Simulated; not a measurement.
Gas-phase electronic energies from the program, PBE0-D4/def2-TZVP geometries. CCSD(T)/CBS is the MP2 limit (def2-TZVPP, def2-QZVPP) plus CCSD(T) − MP2 in def2-TZVPP, frozen cores. This one scheme is used for every species. Functionals use def2-TZVPP. One conformer a species, not always the lowest.

`CO[SiH2][SiH2]O` + `C=N` → `C=N[SiH2][SiH2]O` + CH₃OH  (ligand exchange at the Si–O bond)

`CO[SiH2][SiH2]O`:

```xyz
13

C     1.690    0.613   -1.864
O     0.965   -0.143   -0.922
Si   -0.259    0.498   -0.023
Si   -1.107   -1.241    1.310
O    -2.205   -0.665    2.408
H     2.415   -0.044   -2.347
H     1.032    1.032   -2.635
H     2.231    1.437   -1.384
H     0.248    1.620    0.831
H    -1.302    1.095   -0.911
H     0.029   -1.932    1.988
H    -1.847   -2.233    0.492
H    -1.890   -0.035    3.057
```

`C=N`:

```xyz
5

C    -0.051    0.250    0.295
N     0.193   -0.025   -0.911
H    -0.253   -0.489    1.079
H    -0.068    1.298    0.603
H     0.179   -1.034   -1.065
```

`C=N[SiH2][SiH2]O`:

```xyz
12

C     1.854    1.159   -0.728
N     1.254    0.161   -0.251
Si    0.115    0.198    1.084
Si   -1.728   -0.818    0.040
O    -1.052   -1.835   -1.072
H     1.768    2.179   -0.325
H     2.513    1.047   -1.596
H    -0.101    1.580    1.615
H     0.690   -0.648    2.163
H    -2.584   -1.611    0.960
H    -2.590    0.209   -0.612
H    -0.136   -1.621   -1.279
```

CH₃OH:

Z-matrix (Å, degrees):
```
C
O 1 1.409
H 1 1.097 2 112.4
H 1 1.090 2 107.0 3 -118.5
H 1 1.097 2 112.4 3 123.0
H 2 0.959 1 108.5 3 -61.6
```

| level | ΔE (kJ/mol) |
| --- | --- |
| PBE | 38.0 |
| MP2/def2-QZVPP | 44.2 |
| HF/CBS(def2) | 58.8 |
| MP2/CBS(def2) | 43.3 |

(1) What does CCSD(T)/CBS give? (Estimate.)

Largest T1 diagnostic among the species: 0.013.

Results:

(1) Computed: +46.2 kJ/mol. The listed levels differ from it by -8.2, -2.0, 12.6, -2.9 kJ/mol.

In def2-TZVPP, CCSD(T) changes the Hartree–Fock value by −10.3 kJ/mol (the triples alone add −2.4 kJ/mol) and MP2 changes it by −13.2 kJ/mol. The D4 term adds −3.3 kJ/mol with B3LYP and −1.8 kJ/mol with PBE0; it sums over pairs of atoms, weighted by their polarisabilities, and B3LYP, whose exchange is more repulsive, gets the larger term.

B3LYP here is the variant with VWN-RPA as its local correlation; programs differ in this.

CCSD(T)/CBS has its own doubt, a few kJ/mol and more with outer-core shells, so smaller differences from it don't rank the levels.

Wall-clock times of runs on species here (5 to 13 atoms): PBE0-D4/def2-TZVPP single point (4 runs), 0.8 to 3.6 s each on 2 to 4 threads, plus one NVIDIA H100 GPU for one of the runs; PBE0-D4/def2-TZVP relaxation (4 runs), 6 to 84 s each on 2 to 4 threads, plus one NVIDIA H100 GPU for one of the runs; MP2/def2-QZVPP single point (2 runs), 3.7 to 27 s each on 2 to 4 threads, plus one NVIDIA H100 GPU for one of the runs; CCSD(T)/def2-QZVPP single point (2 runs), 21 to 87 s each on 2 threads. They ran on AMD EPYC 7R13 or Arm Neoverse V1 (where recorded). Some hosts and some GPUs were shared, so the times are rough. The program was a development build.
